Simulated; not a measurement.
`BN([SiH3])C=C` + `[OH][GeH]` → `[SiH3][O][GeH]` + `BNC=C`  (ligand exchange at the Si–N bond)

Calculated with an electronic-structure code (gas phase, PBE0-D4/def2-TZVP geometries, no zero-point term in ΔE). CBS: MP2 limit from def2 TZ/QZ plus the TZ coupled-cluster correction, frozen cores. DFT in def2-TZVPP. For Ge outer-core shells are correlated without core-valence functions, which leaves a few kJ/mol of doubt a bond. Scalar relativity is left out up to krypton. Each species was taken in one conformer, which may not be the lowest.

```
         species  BLYP energy (Eh)
 `BN([SiH3])C=C`        -450.12199
     `[OH][GeH]`       -2153.51242
`[SiH3][O][GeH]`       -2444.24032
         `BNC=C`        -159.42158
```

Task: Work out ΔE.

Result: ΔE = (-2444.24032) + (-159.42158) − (-450.12199) − (-2153.51242) = -0.02749 Eh = -17.3 kcal/mol. CCSD(T)/CBS gives -14.1 kcal/mol.

Task: What do rigid-rotor, harmonic-oscillator terms from PBE0-D4/def2-TZVP frequencies (298.15 K, 1 bar) make of the CCSD(T)/CBS value? (An estimate is asked.)

Result: the program gave: ΔZPE = +0.3 kcal/mol, ΔH = -13.6 kcal/mol, ΔS = 16 J/(mol·K), ΔG = -14.8 kcal/mol.

Largest T1 diagnostic among the species: 0.016.

At CCSD(T), def2-SVP lies −0.8 kcal/mol from the extrapolated value and def2-TZVPP −0.0 kcal/mol. The D4 term adds +1.7 kcal/mol with B3LYP and +0.9 kcal/mol with PBE0; it sums over pairs of atoms, weighted by their polarisabilities, and B3LYP, whose exchange is more repulsive, gets the larger term.

B3LYP here is the variant with VWN-RPA as its local correlation; programs differ in this.

Wall times of runs on species here (4 to 13 atoms): PBE0-D4/def2-TZVPP single point (4 runs), 1.1 to 3.2 s each on 2 to 4 threads, plus one NVIDIA H100 GPU for one of the runs; PBE0-D4/def2-TZVP vibrational analysis (4 runs), 14 to 81 s each on 2 to 4 threads, plus one NVIDIA H100 GPU for one of the runs. They ran on AMD EPYC 7R13 or AMD EPYC 7R43 (where recorded). Some hosts and some GPUs were shared with other jobs. The program was a development build.
